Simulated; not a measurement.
`[CH3][Ti]([Cl])([Cl])[Cl]` + H–F → `[F][Ti]([Cl])([Cl])[Cl]` + CH₄ at 500 K and 1 bar (ligand exchange at a Ti–C bond).

Computed with an electronic-structure code on PBE0-D4/def2-TZVP structures; ΔE is electronic, products minus reactants. CBS: MP2 limit from def2 TZ/QZ plus the TZ coupled-cluster correction, frozen cores. This one scheme is used for every species. For Ti outer-core shells are correlated without core-valence functions, which leaves a few kJ/mol of doubt a bond. Scalar relativity is left out up to krypton.

| species | CCSD(T)/CBS energy (Eh) | H − E (kJ/mol) | S (J/(mol·K)) |
| --- | --- | --- | --- |
| `[CH3][Ti]([Cl])([Cl])[Cl]` | -2268.31189 | 151.5 | 440.2 |
| H–F | -100.39570 | 39.4 | 188.7 |
| `[F][Ti]([Cl])([Cl])[Cl]` | -2328.31134 | 58.0 | 403.1 |
| CH₄ | -40.46206 | 135.6 | 206.8 |

H − E and S are ideal-gas, rigid-rotor, harmonic terms from PBE0-D4/def2-TZVP. 1 Eh = 2625.50 kJ/mol, R = 8.31446 J/(mol·K).

By hand: ΔE, ΔH, ΔS and ΔG.

ΔE = (-2328.31134) + (-40.46206) − (-2268.31189) − (-100.39570) = -0.06581 Eh = -172.8 kJ/mol. Δ(H − E) = 58.0 + 135.6 − 151.5 − 39.4 = 2.7, so ΔH = -170.1 kJ/mol. ΔS = 403.1 + 206.8 − 440.2 − 188.7 = -19.0 J/(mol·K). ΔG = -170.1 − 500 × (-19.0)/1000 = -160.6 kJ/mol.

By hand: the equilibrium constant, and the temperature at which ΔG would vanish if ΔH and ΔS stayed fixed.

log₁₀ K = −ΔG/(RT ln 10) = 16.8. ΔG = 0 at ΔH/ΔS = 8953 K, far beyond where these terms or the molecules hold.

ΔH outweighs TΔS. A doubt of 5 kJ/mol in ΔE shifts log₁₀ K by 0.5 here. These are equilibria of isolated gas molecules and say nothing of rates. Largest T1 diagnostic: 0.024 (customary marks: 0.02 for closed shells, 0.045 for open ones).

Wall times of runs on species here (2 to 8 atoms): PBE0-D4/def2-TZVP relaxation (4 runs), 0.76 to 19 s each; PBE0-D4/def2-TZVP vibrational analysis (4 runs), 1.2 s to 2.2 min each. They ran on 2 to 4 threads of AMD EPYC 7R43 or Intel Xeon at 2.6 GHz (where recorded). Some hosts were shared, and the program was a development build.
